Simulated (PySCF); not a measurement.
Computed structure and properties of [Ce(OCH3)2]2+

System: [Ce(OCH3)2]2+ (singlet); start: displaced along the imaginary mode (C2). Method: PySCF 2.14.0, RKS PBE0, Ce lcecp-2-SVP with ECP46, O def2-SVP, C def2-SVP, H def2-SVP; non-relativistic Hamiltonian with scalar-relativistic core potentials where named; density fitting; no spin-orbit coupling.

Input of the relaxation:

```python
mol = gto.M(atom='''
Ce    -0.00000     0.00000    -0.53148
O      1.50793    -0.00827     0.66614
C      2.50649    -0.00829     1.71620
H      3.49464     0.22936     1.23779
H      2.20829     0.77068     2.47152
H      2.50912    -1.03693     2.17383
O     -1.50793     0.00827     0.66614
C     -2.50649     0.00829     1.71620
H     -3.49464    -0.22936     1.23779
H     -2.20829    -0.77068     2.47152
H     -2.50912     1.03693     2.17383''',
    basis={'Ce': 'lcecp-2-SVP', 'O': 'def2-SVP', 'C': 'def2-SVP', 'H': 'def2-SVP'},
    ecp={'Ce': 'lcecp-2-SVP'},
    charge=2, spin=0)
mf = dft.RKS(mol, xc='PBE0')
mf.grids.atom_grid = (50, 194)  # f atoms: unpruned, at least (60, 302)
mf = mf.density_fit()  # fitting sets: Ce AutoAux, O def2-universal-JKFIT, C def2-universal-JKFIT, H def2-universal-JKFIT
mf.conv_tol = 1e-08; mf.max_cycle = 55
mf.kernel(dm0)  # dm0: converged density of the start geometry
# quasi-Newton relaxation in Cartesian coordinates to a largest gradient under 0.00045 Eh/bohr, steps kept in the point group
```

Run from Python with OMP_NUM_THREADS=2; the lines above give its settings. Where DIIS fails, smearing, a level shift and second-order steps follow.
It took 20 s on 2 threads of Arm Neoverse V2, with other jobs on the host, from the converged density of the start.

Course of the relaxation:

| step | energy above end (eV) | largest force component within the symmetry (eV/Å) |
| --- | --- | --- |
| 0 | 0.0719 | 0.812 |
| 1 | 0.0009 | 0.053 |
| 2 | 0.0000 | 0.036 |
| 3 | 0.0000 | 0.007 |

Relaxed geometry (C2):

```xyz
11

Ce    0.0000    0.0000   -0.5318
O     1.5076   -0.0092    0.6663
C     2.5048   -0.0095    1.7165
H     3.4733    0.2272    1.2570
H     2.2194    0.7462    2.4606
H     2.5179   -1.0126    2.1652
O    -1.5076    0.0092    0.6663
C    -2.5048    0.0095    1.7165
H    -3.4733   -0.2272    1.2570
H    -2.2194   -0.7462    2.4606
H    -2.5179    1.0126    2.1652
```

```
      contact      Å
Ce1–O2 (OCH3)  1.926
Ce1–O7 (OCH3)  1.926
```

On the finer grid (75, 302):

```
HOMO                                                          : not given (4f levels lie in the core)
LUMO                                                          : not given (4f levels lie in the core)
Dipole about the centre of mass                               : 0.87 D
Set of Mulliken populations of Ce1 outside the core potential : s 2.06, p 6.03, d 1.82, f 0.16
D3(BJ) dispersion energy (not in the energies)                : -0.168 eV
```

```
atom  Mulliken (e)  Löwdin (e)  spin (e)
 Ce1          1.93        1.84      0.00
  O2         -0.48       -0.26      0.00
  C3          0.09        0.12      0.00
  H4          0.14        0.07      0.00
  H5          0.14        0.07      0.00
  H6          0.14        0.07      0.00
  O7         -0.48       -0.26      0.00
  C8          0.09        0.12      0.00
  H9          0.14        0.07      0.00
 H10          0.14        0.07      0.00
 H11          0.14        0.07      0.00
```

The large-core potential holds the 4f shell empty.

On the grid (50, 194), as all that follows. Harmonic modes: 2 unstable but soft, so probably a saddle point, though modes this soft are near the noise (counted below −25 cm⁻¹); lowest -43 cm⁻¹ (negative: unstable), highest 3222 cm⁻¹, zero-point energy 2.257 eV.

Taking off one OCH3 (charge -1, singlet; the rest: singlet) in vacuum, both parts rigid, costs 24.79 eV; the small basis without counterpoise inflates it. Most of it is the attraction of opposite charges; other ways to part are cheaper, and one spin state was tried for the rest.

Rigid scan of OCH3 along the line from its metal:

```tsv
distance to O2 (Å)	energy (eV)
1.63	2.518
1.73	0.954
1.83	0.204
1.93	0.000
2.03	0.153
2.13	0.530
2.33	1.607
```

One start shape was tried, so this needn't be the lowest isomer.
